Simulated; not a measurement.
Values are calculated unless marked as measured or tabulated.
Po I, configuration [Hg] 6p4 (the NIST ground configuration). Code: a radial shooting solver on a logarithmic mesh with Libxc functionals. Model: Dirac Kohn-Sham, LB94 model potential, spin-unpolarised, spherical densities, finite nucleus; open shells fill j = l - 1/2 first; Fermi nuclear charge, rms radius 5.5628 fm.

Unscreened Slater integrals over Kohn-Sham orbitals (eV). Large and small components are both included.

| integral | value |
|---|---|
| F0(6p3/2,6p3/2) | 8.5696 |
| F2(6p3/2,6p3/2) | 4.5454 |
| F0(6p3/2,6p1/2) | 9.1684 |
| G2(6p3/2,6p1/2) | 4.6651 |
| F0(6p3/2,6s1/2) | 9.8406 |
| G1(6p3/2,6s1/2) | 5.4683 |
| F0(6p3/2,5d5/2) | 10.784 |
| F2(6p3/2,5d5/2) | 3.1112 |
| G1(6p3/2,5d5/2) | 1.0524 |
| G3(6p3/2,5d5/2) | 0.91818 |
| F0(6p1/2,6p1/2) | 9.9499 |
| F0(6p1/2,6s1/2) | 10.872 |
| G1(6p1/2,6s1/2) | 7.1178 |
| F0(6p1/2,5d5/2) | 12.286 |
| G3(6p1/2,5d5/2) | 1.5276 |
| F0(6s1/2,6s1/2) | 12.159 |
| F0(6s1/2,5d5/2) | 14.424 |
| G2(6s1/2,5d5/2) | 2.9945 |
| F0(5d5/2,5d5/2) | 20.700 |
| F2(5d5/2,5d5/2) | 10.866 |
| F4(5d5/2,5d5/2) | 7.2890 |

Cost: the run behind this took 2.8 s (wall time) on one thread (processor not recorded).
